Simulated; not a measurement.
Consider the redistribution: `N=CB[SiH3]` + `BOCN` → `BBC=N` + `NCO[SiH3]`.

Calculated with an electronic-structure code (gas phase, PBE0-D4/def2-TZVP geometries, no zero-point term in ΔE). CCSD(T)/CBS is the MP2 limit (def2-TZVPP, def2-QZVPP) plus CCSD(T) − MP2 in def2-TZVPP, frozen cores. Functionals use def2-TZVPP. Each species was taken in one conformer, which may not be the lowest.

`N=CB[SiH3]`:

Cartesian coordinates in Å:
```
N 1.384 1.744 -0.825
C 1.056 0.511 -0.788
B -0.451 0.210 -0.546
Si -1.085 -0.971 0.963
H 2.399 1.864 -0.823
H 1.809 -0.292 -0.789
H -1.264 0.743 -1.242
H 0.014 -1.631 1.721
H -1.884 -0.146 1.913
H -1.979 -2.033 0.416
```

`BOCN`:

```xyz
10

B     0.089   -0.142   -1.748
O    -0.082    0.596   -0.644
C    -0.515    0.013    0.599
N     0.421    0.157    1.649
H    -0.120   -1.328   -1.722
H     0.459    0.424   -2.736
H    -0.724   -1.047    0.431
H    -1.440    0.527    0.867
H     0.625    1.127    1.846
H     1.288   -0.328    1.457
```

`BBC=N`:

```xyz
9

B     0.830    0.965    0.931
B    -0.103   -0.337    0.607
C    -0.271   -0.919   -0.833
N    -0.964   -0.383   -1.758
H     1.965    0.846    1.299
H     0.425    2.088    0.811
H    -0.719   -0.890    1.480
H     0.192   -1.885   -1.077
H    -1.355    0.515   -1.461
```

`NCO[SiH3]`:

```xyz
11

N    -1.366    0.331   -1.596
C    -0.472    0.600   -0.530
O     0.064   -0.588    0.053
Si    1.128   -0.579    1.305
H    -2.155   -0.218   -1.281
H    -0.905   -0.175   -2.341
H    -1.003    1.168    0.243
H     0.353    1.216   -0.907
H     2.376    0.152    0.943
H     1.438   -1.994    1.610
H     0.542    0.087    2.503
```

| level | ΔE (kcal/mol) |
| --- | --- |
| revPBE | 12.2 |
| RPA@PBE/def2-TZVPP | 14.2 |

Question: What does CCSD(T)/CBS give? (An estimate is asked.)

Answer: the program gave: +11.9 kcal/mol. The listed levels differ from it by 0.3, 2.3 kcal/mol.

Largest T1 diagnostic among the species: 0.015.

In def2-TZVPP, CCSD(T) changes the Hartree–Fock value by +3.9 kcal/mol (the triples alone add +0.8 kcal/mol) and MP2 changes it by +3.2 kcal/mol. At CCSD(T), def2-SVP lies +8.2 kcal/mol from the extrapolated value and def2-TZVPP +0.9 kcal/mol.

CCSD(T)/CBS has its own doubt, a few kJ/mol and more with outer-core shells, so smaller differences from it don't rank the levels.

Wall times of runs on species here (9 to 11 atoms): PBE0-D4/def2-TZVPP single point (4 runs), 3.1 to 5.5 s each; CCSD(T)/def2-SVP single point (4 runs), 3.7 to 8 s each; MP2/def2-QZVPP single point (4 runs), 22 to 45 s each; PBE0-D4/def2-TZVP relaxation (4 runs), 29 s to 2.4 min each; CCSD(T)/def2-TZVPP single point (4 runs), 87 s to 7.1 min each; PBE0-D4/def2-TZVP vibrational analysis (4 runs), 2 to 4 min each. They ran on 2 threads of various Arm Neoverse processors. The hosts were shared, so the times are rough. The program was a development build.
